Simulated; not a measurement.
All-electron atom: Sg+ in [Rn] 5f14 6d3 7s1.5 6f0.5 (fractional occupations, a model configuration). Calculated with a radial shooting solver on a logarithmic mesh with Libxc functionals: Dirac Kohn-Sham, XLYP, spin-unpolarised, spherical densities, finite nucleus; open shells fill j = l - 1/2 first; Fermi nuclear charge, rms radius 5.97 fm (estimated from 0.836 A^(1/3) + 0.57 fm).

Unscreened Slater integrals over Kohn-Sham orbitals (cm^-1). Large and small components are both included. Empty in this configuration: 6d5/2.

F0(6f5/2,6f5/2): 20942
F2(6f5/2,6f5/2): 10962
F4(6f5/2,6f5/2): 7134.1
F0(6f5/2,6d3/2): 27152
F2(6f5/2,6d3/2): 3357.5
G1(6f5/2,6d3/2): 1219.8
G3(6f5/2,6d3/2): 721.52
F0(6f5/2,7s1/2): 27016
G3(6f5/2,7s1/2): 1653.9
F0(6f5/2,5f7/2): 27273
F2(6f5/2,5f7/2): 744.71
F4(6f5/2,5f7/2): 112.73
G2(6f5/2,5f7/2): 55.786
G4(6f5/2,5f7/2): 42.888
G6(6f5/2,5f7/2): 33.413
F0(6f5/2,6d5/2): 27124
F2(6f5/2,6d5/2): 3753.4
F4(6f5/2,6d5/2): 1322.6
G1(6f5/2,6d5/2): 1554.4
G3(6f5/2,6d5/2): 913.87
G5(6f5/2,6d5/2): 632.45
F0(6d3/2,6d3/2): 96519
F2(6d3/2,6d3/2): 50683
F0(6d3/2,7s1/2): 79909
G2(6d3/2,7s1/2): 28902
F0(6d3/2,5f7/2): 121430
F2(6d3/2,5f7/2): 36412
G3(6d3/2,5f7/2): 13067
G5(6d3/2,5f7/2): 10110
F0(6d3/2,6d5/2): 93182
F2(6d3/2,6d5/2): 48712
G2(6d3/2,6d5/2): 48515
G4(6d3/2,6d5/2): 32089
F0(7s1/2,7s1/2): 71509
F0(7s1/2,5f7/2): 90899
G3(7s1/2,5f7/2): 4326.5
F0(7s1/2,6d5/2): 78252
G2(7s1/2,6d5/2): 31471
F0(5f7/2,5f7/2): 226940
F2(5f7/2,5f7/2): 113960
F4(5f7/2,5f7/2): 75150
F6(5f7/2,5f7/2): 55499
F0(5f7/2,6d5/2): 114420
F2(5f7/2,6d5/2): 31959
F4(5f7/2,6d5/2): 15652
G1(5f7/2,6d5/2): 12829
G3(5f7/2,6d5/2): 10598
G5(5f7/2,6d5/2): 8268.2
F0(6d5/2,6d5/2): 90207
F2(6d5/2,6d5/2): 47259
F4(6d5/2,6d5/2): 31213

Time and hardware: the calculation behind this took 0.24 s of wall time on one thread (processor not recorded).
